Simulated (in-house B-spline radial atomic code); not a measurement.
Rn³⁺ is squeezed into an impenetrable sphere of radius R (the orbitals vanish at R). Computed with an all-electron radial atomic-structure program (B-spline basis): Dirac-Hartree-Fock, average of configuration, Fermi nucleus of rms radius 5.6915 fm.

Energies in eV above the free ion in [Xe] 4f14 5d10 6s2 6p3:

```csv
R (bohr),highest level (eV),[Xe] 4f14 5d10 6s2 6p3,[Kr] 4d10 4f14 5s2 5p5 5d10 5f1 6s2 6p3,[Xe] 4f14 5d10 5f1 6s2 6p2
8.71,-37.8,2.62e-05,160.4,21.51
5.86,-37.7,0.04796,160.6,21.84
5.38,-37.6,0.1546,160.8,22.14
4.57,-37.1,1.03,162,23.53
3.8,-34.9,5.761,167.4,28.81
2.82,-20.1,49.92,214.7,70.27
2.65,-13.4,73.61,239.7,91.81
2.39,2.93,136.1,305.3,148.3
1.62,183,1078,1282,1006
1.56,217,1295,1505,1205
```

Problem. Does [Kr] 4d10 4f14 5s2 5p5 5d10 5f1 6s2 6p3 fall below [Xe] 4f14 5d10 6s2 6p3 under compression?

Solution. No, it stays above over the whole range.

Problem. Does [Xe] 4f14 5d10 5f1 6s2 6p2 fall below [Xe] 4f14 5d10 6s2 6p3 under compression?

Solution. Yes, between R = 2.39 and 1.62 bohr the order changes (near 2.28 bohr by linear interpolation).

The highest level is first positive in the row R = 2.39 bohr, pushed up by confinement above the zero of the free ion's potential. Each configuration is held fixed and needn't be the lowest in the sphere.

Timing: 31 timed runs behind this took 0.93 to 1.7 s of wall time each (median 1.2 s), on one thread (processor not recorded).
